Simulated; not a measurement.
Isolated molecules relaxed with PBE0-D4/def2-TZVP; ΔE leaves out vibrations. CBS: MP2 limit from def2 TZ/QZ plus the TZ coupled-cluster correction, frozen cores. DFT in def2-TZVPP. B3LYP here is the variant with VWN-RPA as its local correlation; programs differ in this. Each species was taken in one conformer, which may not be the lowest.

Consider the redistribution: `N[Si](O)(F)Cl` + `C=C[Si](O)(O)[SiH3]` → `C=C[Si](N)(O)Cl` + `O[Si](O)(F)[SiH3]`.

```csv
level,ΔE (kcal/mol),difference from CCSD(T)/CBS
PBE-D4,-1.2,0.0
B3LYP-D4,-1.4,-0.2
ωB97X-V,-1.3,-0.1
ωB97M-V,-1.2,0.0
PBE,-1.2,0.0
r2SCAN,-0.9,0.3
SCS-MP2/def2-TZVPP,-1.2,0.0
CCSD/def2-TZVPP,-1.0,0.2
MP2/def2-QZVPP,-1.2,0.0
SCS-MP2/def2-QZVPP,-1.2,0.0
CCSD(T)/CBS,-1.2,0
```

Largest T1 diagnostic among the species: 0.013.

CCSD(T)/CBS has its own doubt, a few kJ/mol and more with outer-core shells, so smaller differences from it don't rank the levels.

Wall times of runs on species here: PBE0-D4/def2-TZVP vibrational analysis (2 runs), 1.9 to 2 min each. They ran on 4 threads of AMD EPYC 7R43 (where recorded). Some shared hosts; development build.
